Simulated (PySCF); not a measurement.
**Nuclear repulsion and electron count by hand**

System: BeCl₂ (SMILES [Cl][Be][Cl]), singlet, at a GFN2-xTB geometry (such geometries of metal compounds can be far from the true shape). Level: DF-R2SCAN/6-311++G** (PySCF). Sums are taken with unrounded values, so a last digit can differ.

Coordinates (Å):

```
atom        x        y         z
----  -------  -------  --------
Be1   0.00000  0.00000   0.00000
Cl2   0.00000  0.00000   1.76297
Cl3   0.00000  0.00000  -1.76297
```

Work out the nuclear repulsion energy and the numbers of alpha and beta electrons.

In atomic units each pair adds Z_i Z_j / r_ij, with r in bohr (1 bohr = 0.529177 Å).
| pair | r (Å) | r (bohr) | Z_i Z_j | term (Eh) |
|---|---|---|---|---|
| Be1-Cl2 | 1.7630 | 3.3315 | 68 | 20.4111 |
| Be1-Cl3 | 1.7630 | 3.3315 | 68 | 20.4111 |
| Cl2-Cl3 | 3.5259 | 6.6630 | 289 | 43.3736 |
The sum is 84.1957 Eh; PySCF gives 84.1957 Eh. The atomic numbers add up to 38, so at charge +0 there are 38 electrons; multiplicity 1 means 0 unpaired, so 19 alpha and 19 beta.
